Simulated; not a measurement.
Basis-set extrapolation for CH$_{3}$AlBF$_{2}$NO (PBE0-D4/def2-TZVP geometry, frozen core). Multiplicity 1, RHF reference.

```tsv
	def2-TZVPP	def2-QZVPP
HF	-634.744665	-634.770221
MP2 correlation	-1.250137	-1.354933
CCSD(T) correlation	-1.322032	not run
```

Energies in hartree. Use E(X) = E(∞) + A·exp(−7.88·√X) for Hartree–Fock and E(X) = E(∞) + B·X^(−2.97) for correlation, with X = 3 and 4, and add CCSD(T) minus MP2 of the smaller set to the MP2 limit.

Q: What is the CCSD(T) energy at the basis-set limit?

A: HF limit: -634.770221 + (-0.025556) × 0.13774 = -634.77374. MP2 limit: -1.354933 + (-0.104796) × 0.74074 = -1.43256. Higher-order term: -1.322032 − (-1.250137) = -0.07190. Total: -636.27820 hartree, 555.3 kJ/mol below CCSD(T)/def2-TZVPP.

Wall-clock times of runs on this molecule (10 atoms): PBE0-D4/def2-TZVPP single point, 2 s; CCSD(T)/def2-TZVPP single point, 1.9 min. They ran on 4 threads of AMD EPYC 9R45. The hosts were shared with other jobs. The program was a development build.
